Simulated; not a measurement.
Isolated molecules relaxed with PBE0-D4/def2-TZVP; ΔE leaves out vibrations. CCSD(T)/CBS adds triple-zeta CCSD(T) − MP2 to the extrapolated MP2 energy (def2 sets, frozen cores). One conformer a species, not always the lowest.

Consider the formal exchange of groups at a C–C bond: `CC(C)(C)C1C=CC=C1` + trimethylsilane → `C[Si](C)(C)C1C=CC=C1` + `CC(C)C`.

```tsv
species	CCSD(T)/CBS(def2) energy (Eh)
`CC(C)(C)C1C=CC=C1`	-350.88699
`C[SiH](C)C`	-409.29330
`C[Si](C)(C)C1C=CC=C1`	-601.95629
`CC(C)C`	-158.24397
```

Q: Work out ΔE.

A: ΔE = (-601.95629) + (-158.24397) − (-350.88699) − (-409.29330) = -0.01997 Eh = -52.4 kJ/mol.

Largest T1 diagnostic among the species: 0.010.

Leaving LDA and LC-ωPBE aside and taking each functional with its dispersion term where it has one, the values, not all of them listed here, spread over 11.6 kJ/mol, from PBE-D4 to ωB97X-V. LDA lies +7.8 kJ/mol from PBE without D4. At CCSD(T), def2-SVP lies +12.5 kJ/mol from the extrapolated value and def2-TZVPP +1.8 kJ/mol. From BLYP to BHLYP (50 % exact exchange), in def2-TZVPP and without D4, ΔE moves by +5.9 kJ/mol.

Wall times of runs on species here: PBE0-D4/def2-TZVP vibrational analysis (2 runs), 83 s to 4.1 min each. They ran on 4 threads of Intel Xeon 6975P-C (where recorded). Some shared hosts; development build.
